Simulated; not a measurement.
Species: SiH₂ICl, charge 0, singlet. SiH2ICl (SMILES I[SiH2]Cl).
B3LYP-D3(BJ)/def2-TZVP minimum from the program:
```
Si
H 1 1.4715
H 1 1.4715 2 112.32
Cl 1 2.0555 2 108.43 3 -119.80
I 1 2.4456 2 108.42 3 119.78
```
Charge 0, spin multiplicity 1.

Total energies in def2-SVP, 20 correlated electrons, 19 frozen orbitals. UHF or UKS for unpaired electrons; spin-orbit terms are left out. Cores are frozen in correlated methods (noble-gas shells, and filled d and f shells in the p block). Past Kr the def2 sets carry scalar-relativistic core potentials. Spin-orbit terms, left out, reach several kcal/mol for Br and I, and more for heavier atoms.

| method | program | energy (Eh) | minus CCSDT(Q) (mEh) |
|---|---|---|---|
| HF | unnamed code | -1046.09791 | 372.50 |
| MP2 | unnamed code | -1046.42402 | 46.39 |
| CCSD | unnamed code | -1046.46079 | 9.61 |
| CCSD(T) | unnamed code | -1046.46895 | 1.45 |
| CCSDT(Q) | unnamed code | -1046.47041 | 0.00 |

Rough core times of the program's runs on a shared machine: CCSD(T) under 20 s, CCSDT(Q) 80 s.
